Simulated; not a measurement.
Reaction (ligand exchange at the Si–C bond): `O[SiH2]C[Si](O)(O)O` + HCl → `O[Si](O)(O)Cl` + `C[SiH2]O`

Computed with an electronic-structure code on PBE0-D4/def2-TZVP structures; ΔE is electronic, products minus reactants. CBS: MP2 limit from def2 TZ/QZ plus the TZ coupled-cluster correction, frozen cores. This one scheme is used for every species. Functionals use def2-TZVPP. Each species was taken in one conformer, which may not be the lowest.

```
          level  ΔE (kJ/mol)
        ωB97M-V        -76.8
         r2SCAN        -83.1
CCSD/def2-TZVPP        -76.7
 MP2/def2-QZVPP        -79.6
```

(1) What does CCSD(T)/CBS give? (An estimate is asked.)

Largest T1 diagnostic among the species: 0.011.

Answers

(1) The program gave: -76.8 kJ/mol. The listed levels differ from it by 0.0, -6.3, 0.1, -2.8 kJ/mol.

The D4 term adds +11.1 kJ/mol with B3LYP and +6.7 kJ/mol with PBE0; it sums over pairs of atoms, weighted by their polarisabilities, and B3LYP, whose exchange is more repulsive, gets the larger term. In def2-TZVPP, CCSD(T) changes the Hartree–Fock value by +28.8 kJ/mol (the triples alone add +3.3 kJ/mol) and MP2 changes it by +24.9 kJ/mol.

B3LYP here is the variant with VWN-RPA as its local correlation; programs differ in this.

CCSD(T)/CBS has its own doubt, a few kJ/mol and more with outer-core shells, so smaller differences from it don't rank the levels.

Wall-clock times of runs on species here (2 to 15 atoms): PBE0-D4/def2-TZVPP single point (4 runs), 0.2 to 10 s each on 2 to 4 threads, plus one NVIDIA H100 GPU for one of the runs; PBE0-D4/def2-TZVP vibrational analysis (3 runs), 1.5 s to 2.1 min each on 2 to 4 threads. The processor was AMD EPYC 7R13 (where recorded). Some hosts and some GPUs were shared, so the times are rough. The program was a development build.
